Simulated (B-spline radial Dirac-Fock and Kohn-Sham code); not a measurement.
**Po: non-radiative channels of the 4f7/2 vacancy**

System: the free polonium atom in the configuration [Xe] 4f14 5d10 6s2 6p4.

Calculated with a radial atomic solver, using one-electron (LDA, Dirac) transition rates at Dirac-Fock energies. Kinetic energies are configuration averages from the vacuum level; the two-hole energies are estimated from single-hole states.

```
transition  kinetic energy (eV)  width (meV)  share (%)
   N7-O3O4                    –         9.20        5.9
   N7-O3O5                    –         33.6       21.5
   N7-O2P3                27.39         1.07        0.7
   N7-O3P1                    –         4.49        2.9
   N7-O3P2                    –         1.14        0.7
   N7-O3P3                    –         3.01        1.9
   N7-O4O4                89.12         2.34        1.5
   N7-O4O5                92.47         39.4       25.2
   N7-O5O5                96.21         50.2       32.1
   N7-O5P1                115.8         2.75        1.8
   N7-O4P3                127.4         1.79        1.1
   N7-O5P2                127.7         1.49        0.9
   N7-O5P3                130.9         4.69        3.0
```

A dash stands for an energy that rests on an unreliable hole state.

The listed channels hold 99 % of the non-radiative rate. Summed by principal shells, of 0.156 eV in all: NOO 86.2 %, NOP 13.7 %.
